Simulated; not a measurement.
Reaction: BHF2 (SMILES FBF) → BHF (SMILES [BH]F, doublet) + F (doublet) (the B-F bond breaks)
Each species at its own B3LYP-D3(BJ)/def2-TZVP minimum.

Total energies in hartree. Open shells are spin-unrestricted; no spin-orbit coupling. Correlated methods leave the cores frozen. No relativity.

| species | HF/cc-pVTZ | CCSD(T)/cc-pVTZ | HF/cc-pVQZ | CCSD(T)/cc-pVQZ | CCSD(T)/cc-pVDZ | CCSDT(Q)/cc-pVDZ |
|---|---|---|---|---|---|---|
| 1: BHF2 (SMILES FBF) | -224.35366 | -224.97843 | -224.37207 | -225.04920 | -224.74382 | -224.74517 |
| 2: BHF (SMILES [BH]F, doublet) | -124.73265 | -125.08080 | -124.74296 | -125.11876 | -124.95373 | -124.95470 |
| 3: F (doublet) | -99.40552 | -99.62036 | -99.41377 | -99.65026 | -99.52757 | -99.52776 |

Task: Work out the bond dissociation energy (enthalpy at 298 K, B3LYP-D3(BJ) rigid-rotor harmonic-oscillator terms) in kcal/mol: take Hartree-Fock from cc-pVQZ, extrapolate the CCSD(T) correlation energy as X^-3 (X = 3, 4), and add CCSDT(Q) - CCSD(T) in cc-pVDZ. The further terms named in the bracket sum to -0.00471 hartree. 1 hartree = 627.51 kcal/mol.

Result: 
Species 1: correlation (64·(-0.67713) - 27·(-0.62477))/37 = -0.71534; step -0.00135; E1 = -224.37207 + (-0.71534) + (-0.00135) = -225.08876
Species 2: correlation (64·(-0.37580) - 27·(-0.34815))/37 = -0.39598; step -0.00097; E2 = -124.74296 + (-0.39598) + (-0.00097) = -125.13991
Species 3: correlation (64·(-0.23649) - 27·(-0.21484))/37 = -0.25229; step -0.00019; E3 = -99.41377 + (-0.25229) + (-0.00019) = -99.66625
-1·E1 +1·E2 +1·E3 -0.00471 = 0.27789 hartree = 174.4 kcal/mol.
